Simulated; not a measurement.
Pa75+, configuration [Ne] 3s2 3p4. Calculated with a radial shooting solver on a logarithmic mesh with Libxc functionals: Dirac Kohn-Sham, LB94 model potential, spin-unpolarised, spherical densities, finite nucleus; open shells fill j = l - 1/2 first; Fermi nuclear charge, rms radius 5.6995 fm.

Normalised radial functions P(r) = r R(r) (large component), r in bohr:

```
   r/bohr * 2p3/2 (the largest magnitude, 4.07, reaches the edge; | marks zero)
0.0006118 *
0.0007593 *
0.0009424 *
  0.00117 *
 0.001452 |*
 0.001802 |*
 0.002236 |*
 0.002753 | *
 0.003417 |  *
  0.00424 |   *
 0.005263 |    *
 0.006531 |       *
 0.008106 |          *
  0.01006 |              *
  0.01239 |                   *
  0.01537 |                         *
  0.01908 |                                 *
  0.02368 |                                        *
  0.02939 |                                               *
  0.03648 |                                                    *
  0.04527 |                                                      *
  0.05574 |                                                   *
  0.06917 |                                           *
  0.08585 |                                *
   0.1066 |                   *
   0.1322 |         *
   0.1641 |   *
   0.2037 |*
   0.2508 *
   0.3113 *
   0.3863 *
   0.4794 *
```

2p3/2: eigenvalue -23269 eV, 0 radial nodes, <r> = 0.0559 bohr, 90 % of the charge inside 0.0905 bohr.

Timing: the run behind this took 0.05 s on one thread (processor not recorded).
